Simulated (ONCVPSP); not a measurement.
Transferability test, ONCV potential for C (Z = 6)

- Element: C (Z = 6)
- Generator: ONCVPSP 4.0.1
- Type: optimised norm-conserving Vanderbilt (ONCV)
- Functional: PBE
- Relativity: non-relativistic
- Frozen core: [He]
- Valence charge: 4
- Reference configuration: 2s1.75 2p2.25
- Partial waves: 2s: rc 1.05 bohr, ncon 5, nbas 10, qcut 5.2 1/bohr, 2 projectors, debl 2.2 Ha; 2p: rc 1.45 bohr, ncon 4, nbas 8, qcut 6.7 1/bohr, 2 projectors, debl 3.9 Ha
- Local potential: polynomial inside 0.65 bohr (lpopt 5, dvloc0 0 Ha)
- Core correction: none

Energies are relative to the spin-unpolarised reference configuration 2s1.75 2p2.25; without spin polarisation the order of configurations can differ from experiment.

```
valence configuration  charge  ΔE all-electron (eV)  error AE − PS (meV)
              2s2 2p2       0                -2.113                 +0.4
              2s2 2p1      +1                 8.752                  +23
              2s2 2p0      +2                32.911                 +192
            2s2 2p1.5    +0.5                 1.852                 +5.1
```

Levels in the configuration 2s2 2p2:

```csv
level,all-electron (eV),pseudo (eV)
2s,-13.739,-13.740
2p,-5.289,-5.286
```

Note: no bound ghost flagged; GHOST(+) flagged for p at 99.4 eV, s at 303.1 eV.

Timing: the ONCVPSP run behind this took 2.5 s on one thread (processor not recorded).
